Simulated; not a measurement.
Values are calculated unless marked as measured or tabulated.
Polarisability of the radon ion Rn6+, [Hg], at imaginary frequency. Level of theory: scalar-relativistic Kohn-Sham, LB94 model potential, spin-polarised, spherical densities, finite nucleus; Fermi nuclear charge, rms radius 5.6915 fm (a radial shooting solver on a logarithmic mesh with Libxc functionals). Response by self-consistent Sternheimer equations with the Hartree and adiabatic LDA kernel, the relativistic mass of each level held fixed and spin-orbit coupling left out.

w (hartree),alpha1(iw) (bohr^3),alpha2(iw) (bohr^5)
0.00266,4.381,7.121
0.0143,4.380,7.121
0.0360,4.375,7.118
0.0697,4.360,7.109
0.118,4.323,7.088
0.186,4.242,7.039
0.280,4.082,6.939
0.413,3.800,6.739
0.605,3.361,6.358
0.892,2.779,5.678
1.35,2.129,4.604
2.12,1.478,3.217
3.59,0.8568,1.831
6.94,0.3571,0.7518
17.5,0.09053,0.1597

Static values: alpha1 = 4.381 bohr^3 (0.6492 angstrom^3; uncoupled 7.936), alpha2 = 7.121 bohr^5, alpha3 = 29.21 bohr^7. C6 = 20.00, C8 = 191.9, triple-dipole C9 = 58.56 atomic units. One-pole (London) frequency 4 C6 / (3 alpha1^2) = 1.389 hartree, against 3.495 for minus the highest occupied eigenvalue.

The calculation behind this took 3.5 s on one thread (processor not recorded).
